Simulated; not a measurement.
All-electron atom: As3+ in [Ar] 3d10 4s2.

All-electron calculation, non-relativistic Kohn-Sham, PBE, spin-polarised, spherical densities, point nucleus. Program: a radial shooting solver on a logarithmic mesh with Libxc functionals.

Energy parts (eV):
part                       energy
total                  -60775.446
kinetic                 60739.260
electron-nucleus      -144369.494
Hartree                 25079.065
exchange-correlation    -2224.278

Orbitals (lengths in bohr, moments of r in powers of bohr; r(90%) holds 90 % of the orbital's charge):
| orbital | occ. | eigenvalue (eV) | r(90%) | <1/r> | <r> | <r^4> |
|---|---|---|---|---|---|---|
| 1s | 2 | -11574.70 | 0.0826 | 32.50 | 0.04638 | 0.00002110 |
| 2s | 2 | -1481.534 | 0.319 | 7.162 | 0.2067 | 0.004362 |
| 2p | 6 | -1328.566 | 0.291 | 7.136 | 0.1788 | 0.003057 |
| 3s | 2 | -218.2374 | 0.909 | 2.329 | 0.6089 | 0.2921 |
| 3p | 6 | -166.5677 | 0.952 | 2.210 | 0.6212 | 0.3523 |
| 3d | 10 | -75.8985 | 1.12 | 1.922 | 0.6692 | 0.7136 |
| 4s | 2 | -43.7526 | 2.59 | 0.7439 | 1.769 | 18.99 |

The highest occupied level is 4s at -43.753 eV. The electron density at the nucleus is 2.473e+04 e/bohr^3. The density falls to 0.001 e/bohr^3 at r = 3.18 bohr. Virial ratio -V/T = 2.00060. Summed over all electrons, <r^2> = 16.61 bohr^2, which gives a Langevin (diamagnetic) susceptibility term of -13.2 x 10^-6 cm^3/mol.

Time and hardware: the calculation behind this took 0.17 s of wall time on one thread of Arm Neoverse V2. The host was shared with other jobs.
